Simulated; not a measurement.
Results of a calculation; reference values are marked as such.
Np III, 91 electrons, occupied as [Rn] 5f5.

Code: a radial shooting solver on a logarithmic mesh with Libxc functionals. Model: Dirac Kohn-Sham, exchange-only PBE, spin-unpolarised, spherical densities, finite nucleus; open shells fill j = l - 1/2 first; Fermi nuclear charge, rms radius 5.7436 fm.

Energy parts (eV):
total: -785149.81
kinetic: 965888.35
electron-nucleus: -2029480.74
Hartree: 291564.56
exchange: -13121.98

Orbitals (lengths in bohr, moments of r in powers of bohr; <r^-3> diverges for s and p1/2; r(max) is where P^2 peaks):
orbital,occ.,eigenvalue (eV),<r>,<r^4>,r(max),<r^-3>,small-component weight
1s1/2,2,-118744.3,0.01344,1.853e-07,0.007972,-,1.30e-01
2s1/2,2,-22276.72,0.05562,0.00002500,0.04778,-,3.08e-02
2p1/2,2,-21512.94,0.04494,0.00001422,0.03397,-,3.10e-02
2p3/2,4,-17474.12,0.05531,0.00002734,0.04303,36750,2.61e-02
3s1/2,2,-5649.107,0.1448,0.0008885,0.1349,-,1.06e-02
3p1/2,2,-5296.232,0.1359,0.0007506,0.1247,-,1.06e-02
3p3/2,4,-4363.064,0.1546,0.001208,0.1427,9159,9.13e-03
3d3/2,4,-3797.418,0.1332,0.0007626,0.1096,1632,9.02e-03
3d5/2,6,-3609.126,0.1387,0.0008735,0.1144,1248,8.66e-03
4s1/2,2,-1454.301,0.3146,0.01794,0.3001,-,3.86e-03
4p1/2,2,-1293.727,0.3126,0.01819,0.2958,-,3.77e-03
4p3/2,4,-1049.119,0.3493,0.02801,0.3305,2430,3.21e-03
4d3/2,4,-791.6434,0.3456,0.02923,0.3181,407.0,3.00e-03
4d5/2,6,-746.7871,0.3566,0.03292,0.3281,302.7,2.86e-03
4f5/2,6,-408.2001,0.3449,0.03452,0.2784,75.19,2.52e-03
4f7/2,8,-396.4026,0.3503,0.03656,0.2827,70.27,2.47e-03
5s1/2,2,-330.7664,0.6541,0.3210,0.6220,-,1.25e-03
5p1/2,2,-267.7698,0.6795,0.3841,0.6391,-,1.16e-03
5p3/2,4,-209.1932,0.7591,0.5988,0.7112,579.1,9.64e-04
5d3/2,4,-116.6268,0.8493,1.019,0.7672,80.21,7.67e-04
5d5/2,6,-107.9516,0.8778,1.166,0.7909,58.73,7.24e-04
5f5/2,5,-13.3028,1.467,18.17,1.026,5.976,3.02e-04
5f7/2,0,-12.4260,1.525,22.04,1.048,5.349,2.85e-04
6s1/2,2,-58.5102,1.456,8.105,1.329,-,2.97e-04
6p1/2,2,-40.5430,1.634,13.50,1.453,-,2.34e-04
6p3/2,4,-31.4033,1.884,24.15,1.656,85.66,1.75e-04

The highest occupied level is 5f5/2 at -13.303 eV. Summed over all electrons, <r^2> = 58.35 bohr^2, which gives a Langevin (diamagnetic) susceptibility term of -46.2 x 10^-6 cm^3/mol. The electron density at the nucleus is 6.755e+06 e/bohr^3. The density falls to 0.001 e/bohr^3 at r = 3.86 bohr. For comparison, the ionisation energy in NIST's Atomic Spectra Database is 19.7 eV (semi-empirical). In exact Kohn-Sham theory the highest level is minus the ionisation energy, but local and semilocal functionals leave it too shallow, through self-interaction and a potential that decays too fast; potentials with the right tail come closer.

Beside tabulated values, note that spin-unpolarised runs miss the spin-polarisation part of the exchange energy of open shells.

Timing: the calculation behind this took 0.18 s on one thread (processor not recorded).
